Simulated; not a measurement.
The same ligand exchange along the group Mg, Zn, Cd.

Program: an electronic-structure code. Geometries: PBE0-D4/def2-TZVP. ΔE: electronic, gas phase. CCSD(T)/CBS is the MP2 limit (def2-TZVPP, def2-QZVPP) plus CCSD(T) − MP2 in def2-TZVPP, frozen cores. This one scheme is used for every species. Elements past krypton have def2 core potentials. For Br, Cd, Mg outer-core shells are correlated without core-valence functions, which leaves a few kJ/mol of doubt a bond. Scalar relativity is left out up to krypton.

Question: Order these by ΔE at CCSD(T)/CBS, lowest first. (Estimate.)
A. `[F][Mg][Br]` + HBr → `[Br][Mg][Br]` + H–F
B. `[F][Zn][Br]` + HBr → `[Br][Zn][Br]` + H–F
C. `[F][Cd][Br]` + HBr → `[Br][Cd][Br]` + H–F

Answer: C (-115.0 kJ/mol), B (-84.8 kJ/mol), A (-32.7 kJ/mol).

Largest T1 diagnostic: 0.014, for `[F][Cd][Br]`.

Wall times of runs on species here: PBE0-D4/def2-TZVP vibrational analysis (8 runs), 1.2 to 51 s each. They ran on 2 to 4 threads of various AMD EPYC and Arm Neoverse processors (where recorded). Some shared hosts; development build.
